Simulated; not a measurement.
The numbers below are computed, except where a source is named.
The helium ion He+, configuration 1s0.75 2p0.25 (fractional occupations, a model configuration). Code: a radial shooting solver on a logarithmic mesh with Libxc functionals. Model: scalar-relativistic Kohn-Sham, PBEsol, spin-polarised, spherical densities, finite nucleus; open shells are filled with parallel spins first; Gaussian nuclear charge, rms radius 1.6755 fm.

X-ray form factor f0, the Fourier transform of the density (f0(0) = 1):

sin(theta)/lambda (1/angstrom),f0 (electrons)
0.05,0.941
0.1,0.820
0.15,0.708
0.2,0.622
0.25,0.549
0.3,0.482
0.4,0.363
0.5,0.267
0.6,0.193
0.8,0.102
1,0.055
1.25,0.028
1.5,0.015
2,0.005

Cost: the calculation behind this took 0.08 s (wall time) on one thread (processor not recorded).
